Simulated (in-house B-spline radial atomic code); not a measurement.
## RPA and G0W0 on r2SCAN: Lv VI (Lv5+)

Configuration [Rn] 5f14 6d10 7s1, highest spin, mean-field start r2SCAN. Computed with a B-spline radial code for spherical atoms: all electrons, scalar-relativistic (spin-free one-electron X2C), finite nucleus, each spin shell either full or empty, empty states to l = 9 with an (l + 1/2)⁻⁴ tail; G0W0 by contour deformation at full frequency.

The configuration is carried over from the isoelectronic series.

Without the two-electron picture change, the correlation of inner shells comes somewhat too large for so heavy an element.

Command:
```bash
python run_gw.py task.json out
```
Settings (radii: box in bohr, nucleus in fm):
```
Z                        116
electrons                111
configuration            [Rn] 5f14 6d10 7s1
hamiltonian              x2c
method                   r2scan
lmax                     9
rms_radius               6.12259
spin_polarised           True
box_radius               10.43
intervals                66
```

Time taken, with all properties: 20 s on 1 thread of Arm Neoverse N1 (shared host).

Energies (hartree):

```csv
term,value
mean-field total,-51788.03770
Hartree-Fock functional on these orbitals,-51772.04159
direct second order,-12.414
second-order exchange,2.9718
SOSEX correction,2.832
```

(1) What is the RPA correlation energy, and what remains with SOSEX?

Quasi-particle levels (eV):

| level | occupied | mean field | Σx - vxc | Σc | QP weight | G0W0 |
| --- | --- | --- | --- | --- | --- | --- |
| 7s up | yes | -69.36 | -4.14 | ? | ? | ? |
| 7s down | no | -67.61 | 7.74 | -2.89 | 0.961 | -62.76 |

G0W0 = mean field + (Σx - vxc) + Σc, with Σc (partial-wave tail included) taken at the quasi-particle energy. Only the outer levels were computed. Levels of low weight are left out.

(2) Where does G0W0 put 7s up?

Answers

(1) RPA gives -11.041 hartree (-2.71 eV per electron); RPA + SOSEX gives -8.2092, and the second-order doubles -9.442 hartree (no singles). RPA lacks exchange-type terms and so overcorrelates at short range.

(2) At -75.22 eV, with Σc = -1.72 eV and a quasi-particle weight of 0.951.
